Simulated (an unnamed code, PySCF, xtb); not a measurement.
Energy difference 2 R1 → P1, each structure at its B3LYP-D3(BJ)/def2-SVP stationary point, reached from a drawn start (curvature not checked).
R1: Cl3Ga (SMILES [Cl][Ga]([Cl])[Cl]), charge 0, multiplicity 1.
P1: Cl6Ga2 (SMILES [Cl][Ga-]1([Cl])[Cl+][Ga-]([Cl])([Cl])[Cl+]1), charge 0, multiplicity 1.

```tsv
level	reaction energy (eV)	minus CCSD(T)/def2-TZVPP
GFN1-xTB	-1.163	-0.086
GFN2-xTB	-1.607	-0.529
HF/def2-SVP	-0.778	0.299
HF/def2-TZVPP	-0.604	0.474
HF/def2-QZVPP	-0.590	0.487
SVWN5/def2-TZVPP	-1.322	-0.245
PBE/def2-TZVPP	-0.867	0.210
PBE-D3(BJ)/def2-TZVPP	-1.052	0.025
PBE-D4/def2-TZVPP	-1.103	-0.026
BLYP/def2-TZVPP	-0.569	0.508
BLYP-D3(BJ)/def2-TZVPP	-0.996	0.081
BLYP-D4/def2-TZVPP	-1.034	0.043
r2SCAN/def2-TZVPP	-1.077	0.000
r2SCAN-D3(BJ)/def2-TZVPP	-1.143	-0.066
r2SCAN-D4/def2-TZVPP	-1.141	-0.064
B3LYP/def2-TZVPP	-0.695	0.383
B3LYP-D3(BJ)/def2-TZVPP	-1.054	0.023
B3LYP-D4/def2-TZVPP	-1.076	0.001
PBE0/def2-TZVPP	-0.929	0.149
PBE0-D3(BJ)/def2-TZVPP	-1.118	-0.040
PBE0-D4/def2-TZVPP	-1.143	-0.065
M06-2X/def2-TZVPP	-1.168	-0.091
wB97X-V/def2-TZVPP	-1.084	-0.007
wB97M-V/def2-TZVPP	-1.104	-0.026
MP2/def2-SVP	-1.243	-0.166
MP2/def2-TZVPP	-1.152	-0.075
MP2/def2-QZVPP	-1.147	-0.069
SCS-MP2/def2-SVP	-1.164	-0.087
SCS-MP2/def2-TZVPP	-1.039	0.039
SCS-MP2/def2-QZVPP	-1.027	0.050
CCSD/def2-SVP	-1.148	-0.071
CCSD/def2-TZVPP	-0.999	0.078
CCSD(T)/def2-SVP	-1.195	-0.118
CCSD(T)/def2-TZVPP	-1.077	0.000
```

 The comparison column counts from a level with limits of its own.

P less R. No zero-point or thermal terms; no spin–orbit coupling.

Correlated levels freeze the cores. In cc and def2 sets filled d and f shells under p-block atoms count as core.

Programs: unnamed code (Gaussian orbitals); PySCF for M06-2X and the D3/D4 terms; xtb for the GFN methods. Each number belongs to the level named beside it.

The unnamed code is a program for electronic structure.
